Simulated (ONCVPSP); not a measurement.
## Plane-wave convergence, ONCV potential for gold (Au)

* Element: gold
* Generator: ONCVPSP 4.0.1
* Type: optimised norm-conserving Vanderbilt (ONCV)
* Functional: PBEsol
* Relativity: scalar-relativistic
* Frozen core: [Kr] 4d10 4f14
* Valence charge: 19
* Reference configuration: 5s2 5p6 5d10 6s1
* Partial waves: 5s+6s: rc 1.70 bohr, ncon 3, nbas 8, qcut 6.6 1/bohr, 2 projectors; 5p: rc 1.30 bohr, ncon 4, nbas 8, qcut 10.4 1/bohr, 2 projectors, debl 2.6 Ha; 5d: rc 1.90 bohr, ncon 4, nbas 9, qcut 6.9 1/bohr, 2 projectors, debl 1.8 Ha
* Local potential: polynomial inside 0.95 bohr (lpopt 5, dvloc0 -1 Ha)
* Core correction: none

Task: For each optimised wave give the share of its norm inside rc, the residual kinetic energy above qcut (Ha) and the cutoffs (Ha) for errors of 10, 1, 0.1 and 0.01 mHa per electron.

Result:

| wave | norm inside rc | residual KE | 10 mHa | 1 mHa | 0.1 mHa | 0.01 mHa |
| --- | --- | --- | --- | --- | --- | --- |
| 5s | 0.984 | 5.6e-06 | 6.7 | 12.4 | 17.3 | 20.6 |
| 6s | 0.105 | 1.8e-05 | 5.7 | 14.0 | 18.8 | 28.6 |
| 5p | 0.761 | 4.0e-06 | 31.6 | 40.3 | 46.6 | 52.0 |
| p projector 2 | 0.068 | 1.9e-06 | 25.3 | 36.5 | 44.5 | 50.2 |
| 5d | 0.727 | 1.6e-05 | 14.9 | 18.6 | 21.6 | 27.7 |
| d projector 2 | 0.087 | 1.7e-05 | 13.9 | 18.2 | 21.6 | 24.5 |

The occupied waves need 40 Ha and 47 Ha for 1 and 0.1 mHa. Note: ghosts flagged at negative energy: s at -15.6 eV; GHOST(+) flags only above 600 eV. A true bound ghost makes a file unfit for plane-wave use.

Timing: the ONCVPSP run behind this took 4.3 s of wall time on one thread (processor not recorded).
